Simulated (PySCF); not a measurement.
Species: C2H8O2Si.
Atom-mapped SMILES: `[CH3:1][O:2][SiH2:3][O:4][CH3:5]` (hydrogens: H6, H7, H8 on C1; H9, H10 on Si3; H11, H12, H13 on C5)

Method: PBE0-D3(BJ)/def2-SVP geometry optimisation, gas phase (PySCF 2.14.0).

(1) Give the optimised bond lengths and angles.

Results:

(1) 
```
                  bond  length (Å)
          C1–O2, O4–C5       1.401
        O2–Si3, Si3–O4       1.658
C1–H6 and 5 like bonds       1.104
       Si3–H9, Si3–H10       1.488
```

Bonds in one row agree within 0.01 Å and their mean is given. A selection of angles:
```
     angle  degrees
  O2–C1–H6    111.9
  O2–C1–H8    108.8
  H6–C1–H7    107.9
 C1–O2–Si3    123.8
 O2–Si3–O4    112.5
 O2–Si3–H9    104.8
O2–Si3–H10    110.7
H9–Si3–H10    113.8
```

Dihedral angles: C1–O2–Si3–O4 66° (synclinal); O2–Si3–O4–C5 69° (synclinal). The mirror-image conformer, all signs reversed, is as good.

Si3 (oxygen-bound silicon) is distorted tetrahedral (angles from 104.7° to 113.8°).

Point group: near C2, missed by 0.12 Å at most; the miss may be what the optimiser left on a soft mode. PBE0-D3(BJ)/def2-SVP frequencies: not computed here. The numbers are those of one conformer.

Time: 2.7 min of wall time; peak memory 0.45 GiB. Hardware: Intel Xeon Platinum 8259CL at 2.50 GHz, one thread, shared host with 96 logical CPUs at a one-minute load of 60. These figures are those of the optimisation.
